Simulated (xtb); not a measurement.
xtb input (GFN1-xTB):

```bash
xtb mol.xyz --gfn 1 --sp --chrg 0 --uhf 0
```
mol.xyz:
```
2

Cd    -0.00000000    -0.00000000    -0.99187572
Se     0.00000000     0.00000000     1.40029513
```

Output:

```
           -------------------------------------------------
          |                Calculation Setup                |
           -------------------------------------------------

           -------------------------------------------------
          |                 G F N 1 - x T B                 |
           -------------------------------------------------

        Reference                      10.1021/acs.jctc.7b00118
      * Hamiltonian:
        H0-scaling (s, p, d)           1.850000    2.250000    2.000000
        zeta-weighting                 0.000000
      * Dispersion:
        s8                             2.400000
        a1                             0.630000
        a2                             5.000000
        s9                             0.000000
      * Repulsion:
        kExp                           1.500000
        rExp                           1.000000
      * Coulomb:
        alpha                          2.000000
        third order                    atomic
        anisotropic                    false
      * Halogen bond correction:
        rad-scale                      1.300000
        damping                        0.440000

          ...................................................
          :                      SETUP                      :
          :.................................................:
          :  # basis functions                  14          :
          :  # atomic orbitals                  13          :
          :  # shells                            5          :
          :  # electrons                         8          :
          :  # halogen bonds                     0          :
          :  max. iterations                   250          :
          :  Hamiltonian                  GFN1-xTB          :
          :  restarted?                      false          :
          :  GBSA solvation                  false          :
          :  PC potential                    false          :
          :  electronic temp.          300.0000000     K    :
          :  accuracy                    1.0000000          :
          :  -> integral cutoff          0.2500000E+02      :
          :  -> integral neglect         0.1000000E-07      :
          :  -> SCF convergence          0.1000000E-05 Eh   :
          :  -> wf. convergence          0.2000000E-04 e    :
          :  Broyden damping             0.4000000          :
          :  net charge                          0          :
          :  unpaired electrons                  0          :
          ...................................................

 iter      E             dE          RMSdq      gap      omega  full diag
   1     -4.0753230 -0.407532E+01  0.803E+00    1.71       0.0  T
   2     -4.1757205 -0.100398E+00  0.483E+00    2.41       1.0  T
   3     -4.1988925 -0.231720E-01  0.139E+00    2.10       1.0  T
   4     -4.1991483 -0.255763E-03  0.442E-01    2.08       1.0  T
   5     -4.1991505 -0.220268E-05  0.126E-02    2.07       5.6  T
   6     -4.1991505 -0.596928E-07  0.718E-03    2.07       9.9  T
   7     -4.1991505 -0.741752E-08  0.116E-04    2.07     612.1  T
   8     -4.1991505 -0.189662E-10  0.427E-07    2.07  100000.0  T

   *** convergence criteria satisfied after 8 iterations ***

         #    Occupation            Energy/Eh            Energy/eV
      -------------------------------------------------------------
         1        2.0000           -0.8079015             -21.9841
         2        2.0000           -0.4669954             -12.7076
         3        2.0000           -0.3536186              -9.6225
         4        2.0000           -0.3536186              -9.6225 (HOMO)
         5                         -0.2774355              -7.5494 (LUMO)
         6                         -0.1049176              -2.8550
         7                         -0.1049176              -2.8550
         8                          0.0088030               0.2395
         9                          0.0088030               0.2395
       ...                                ...                  ...
        13                          0.1284339               3.4949
      -------------------------------------------------------------
                  HL-Gap            0.0761830 Eh            2.0730 eV
             Fermi-level           -0.3155270 Eh           -8.5859 eV

 SCC (total)                   0 d,  0 h,  0 min,  0.002 sec
 SCC setup                      ...        0 min,  0.000 sec (  5.024%)
 Dispersion                     ...        0 min,  0.000 sec (  2.177%)
 classical contributions        ...        0 min,  0.000 sec (  1.021%)
 integral evaluation            ...        0 min,  0.000 sec ( 20.693%)
 iterations                     ...        0 min,  0.001 sec ( 44.397%)
 molecular gradient             ...        0 min,  0.000 sec ( 16.068%)
 printout                       ...        0 min,  0.000 sec (  6.313%)

         :::::::::::::::::::::::::::::::::::::::::::::::::::::
         ::                     SUMMARY                     ::
         :::::::::::::::::::::::::::::::::::::::::::::::::::::
         :: total energy              -4.193661791850 Eh    ::
         :: gradient norm              0.033089730992 Eh/a0 ::
         :: HOMO-LUMO gap              2.073045890900 eV    ::
         ::.................................................::
         :: SCC energy                -4.199150548944 Eh    ::
         :: -> electrostatic           0.002445614144 Eh    ::
         :: repulsion energy           0.005974855969 Eh    ::
         :: dispersion energy         -0.000486098875 Eh    ::
         :: halogen bond corr.         0.000000000000 Eh    ::
         :: add. restraining           0.000000000000 Eh    ::
         :: total charge               0.000000000000 e     ::
         :::::::::::::::::::::::::::::::::::::::::::::::::::::

           -------------------------------------------------
          |                Property Printout                |
           -------------------------------------------------

    * Orbital Energies and Occupations

         #    Occupation            Energy/Eh            Energy/eV
      -------------------------------------------------------------
         1        2.0000           -0.8079015             -21.9841
         2        2.0000           -0.4669954             -12.7076
         3        2.0000           -0.3536186              -9.6225
         4        2.0000           -0.3536186              -9.6225 (HOMO)
         5                         -0.2774355              -7.5494 (LUMO)
         6                         -0.1049176              -2.8550
         7                         -0.1049176              -2.8550
         8                          0.0088030               0.2395
         9                          0.0088030               0.2395
        10                          0.0216662               0.5896
        11                          0.0216662               0.5896
        12                          0.0281682               0.7665
        13                          0.1284339               3.4949
      -------------------------------------------------------------
                  HL-Gap            0.0761830 Eh            2.0730 eV
             Fermi-level           -0.3155270 Eh           -8.5859 eV

  Mulliken/CM5 charges         n(s)   n(p)   n(d)
     1Cd    0.14088  0.20438   1.481  0.378  0.000
     2Se   -0.14088 -0.20438   1.936  4.211 -0.006

Wiberg/Mayer (AO) data.
largest (>0.10) Wiberg bond orders for each atom

 ---------------------------------------------------------------------------
     #   Z sym  total        # sym  WBO       # sym  WBO       # sym  WBO
 ---------------------------------------------------------------------------
Note: The following floating-point exceptions are signalling: IEEE_DENORMAL
normal termination of xtb
     1  48 Cd   1.465 --     2 Se   1.465
     2  34 Se   1.465 --     1 Cd   1.465
 ---------------------------------------------------------------------------

Topologies differ in total number of bonds
Writing topology from bond orders to xtbtopo.mol

 dipole moment from electron density (au)
     X       Y       Z
  -0.0000   0.0000  -1.3576  total (Debye):    3.451

           -------------------------------------------------
          | TOTAL ENERGY               -4.193661791850 Eh   |
          | GRADIENT NORM               0.033089730992 Eh/α |
          | HOMO-LUMO GAP               2.073045890900 eV   |
           -------------------------------------------------

------------------------------------------------------------------------
------------------------------------------------------------------------
 total:
 SCF:
```
